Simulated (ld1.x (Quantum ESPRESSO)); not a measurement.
**Transferability test, PAW potential for magnesium (Mg)**

ld1.x (Quantum ESPRESSO) 7.5 input, shortened:

```
&input
   title='Mg', zed=12., rel=1, dft='PZ', iswitch=3,
   config='[Ne] 3s1 3p0 3d-2'
 /
 &inputp
   pseudotype=3, lpaw=.true., tm=.true., lloc=-1, rcloc=1.05,
   nlcc=.true., new_core_ps=.true., rcore=1.00,
   which_augfun='BESSEL', rmatch_augfun=1.00
 /
6
2S  1  0   2.00   0.00  0.95  1.25  0.0
3S  2  0   1.00   0.00  0.95  1.25  0.0
2P  2  1   6.00   0.00  1.15  1.45  0.0
3P  3  1   0.00   0.00  1.15  1.45  0.0
3D  3  2  -2.00   0.50  1.15  1.35  0.0
3D  3  2  -2.00   1.75  1.15  1.35  0.0
 &test
   configts(1)='2s2 2p6 3s1 3p0'
 /
```

Energies are relative to the spin-unpolarised reference configuration 2s2 2p6 3s1 3p0; without spin polarisation the order of configurations can differ from experiment. Spin-polarised rows fill each open shell by Hund’s rule, majority spin first. Not all tests gave a result: 1 of 9 tests not solved or not reliable. Left out of the table: 2s2 2p5 3s2 3p0 (solver errors, printed error -1004 eV). The frozen-core shift is the all-electron ΔE with the core orbitals held at their reference shape minus the fully relaxed ΔE.

Its overlap operator is not positive definite in a basis up to 400 Ry (lowest eigenvalue s -1.81), so the file is unfit for use: the generalised eigenproblem breaks down once the basis is large enough, and its test numbers describe a broken file.

```
             valence configuration  charge  ΔE all-electron (eV)  error AE − PS (meV)  frozen-core shift (meV)
                   2s2 2p6 3s2 3p0       0                -8.074                 +2.1                      0.0
                   2s2 2p6 3s0 3p0      +2                15.048                 -1.7                      0.0
                 2s2 2p6 3s1.5 3p0    +0.5                -4.882                 +0.5                      0.0
                   2s2 2p6 3s1 3p1       0                -4.551                 -0.4                      0.0
                   2s2 2p6 3s0 3p2       0                -0.804                 -5.6                      0.0
                   2s2 2p6 3s0 3p1      +1                 4.391                 -4.2                      0.0
  2s2 2p6 3s1 3p0 (spin-polarised)      +1                -0.321                 +0.1                      0.0
2s2 2p6 3s1.5 3p0 (spin-polarised)    +0.5                -4.939                 +0.6                      0.0
```

Levels in the configuration 2s2 2p6 3s0 3p2:

```csv
level,all-electron (eV),pseudo (eV)
2s,-83.174,-83.178
2p,-50.569,-50.561
3p,-2.700,-2.700
```

The ghost test of this file was not conclusive.

Cost: the run behind this needed 3.3 s of wall time on one thread (processor not recorded).
